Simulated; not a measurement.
Reactions of C₃H₇BO, SMILES `BC(C)C=O`.

Isolated molecules relaxed with PBE0-D4/def2-TZVP; ΔE leaves out vibrations. CCSD(T)/CBS adds triple-zeta CCSD(T) − MP2 to the extrapolated MP2 energy (def2 sets, frozen cores). This one scheme is used for every species, atoms too. For atomizations the MP2-based limit and the directly extrapolated one differ by several kJ/mol either way, and by 10 to 25 for some Ge, Se and Sn compounds, so smaller differences from it don't rank the levels. Functionals use def2-TZVPP. No spin–orbit coupling; open shells (•) take unrestricted orbitals. Spin–orbit coupling would lower the free atoms: a little for B, C, O. Bonds to Ge, Se are less sure, by a few kJ/mol each and by 10 to 20 or more in all where they break to atoms, as the def2 sets lack core-valence functions. Scalar relativity is left out up to krypton. Each species was taken in one conformer, which may not be the lowest.

| reaction | CCSD(T)/CBS(def2) (kJ/mol) |
| --- | --- |
| `BC(C)C=O` → `BCC=O` + `[CH2]` (triplet) | ? |
| `BC(C)C=O` → `BC1(C)CO1` | 82 |
| `BC(C)C=O` → `CB(C)C=O` | -66 |
| `BC(C)C=O` + `[NH2][GeH3]` → `B[NH][GeH3]` + `CCC=O` | ? |
| `BC(C)C=O` → `BC1(O)CC1` | ? |
| `BC(C)C=O` → B• + 3 C• + 7 H• + O• | 4763 |
| `BC(C)C=O` + H₂Se → `BC(C)[SeH]` + `C=O` | 38 |
| `BC(C)C=O` + `[SiH3]Cl` → `BC(C=O)[SiH2]Cl` + CH₄ | -72 |
| `BC(C)C=O` + dimethylamine → `BN(C)C` + `CCC=O` | -161 |
| `BC(C)C=O` + `CCNC(C)(C)C` → `BN(CC)C(C)(C)C` + `CCC=O` | -152 |

Q: Fill in the missing values. (Estimate.)

A: Computed: `BC(C)C=O` → `BCC=O` + `[CH2]` (triplet): +429.1 kJ/mol; `BC(C)C=O` + `[NH2][GeH3]` → `B[NH][GeH3]` + `CCC=O`: -146.2 kJ/mol; `BC(C)C=O` → `BC1(O)CC1`: +51.8 kJ/mol.

Largest T1 diagnostic: 0.015, for `C=O`.

Wall-clock times of runs on species here (3 to 24 atoms): PBE0-D4/def2-TZVPP single point (19 runs), 0.25 to 8 s each on 2 to 4 threads, plus one NVIDIA H100 GPU for 2 of the runs; PBE0-D4/def2-TZVP vibrational analysis (14 runs), 1.7 s to 5 min each on 2 to 4 threads. They ran on various AMD EPYC, Arm Neoverse and Intel Xeon processors (where recorded). Some hosts and some GPUs were shared, so the times are rough. The program was a development build.
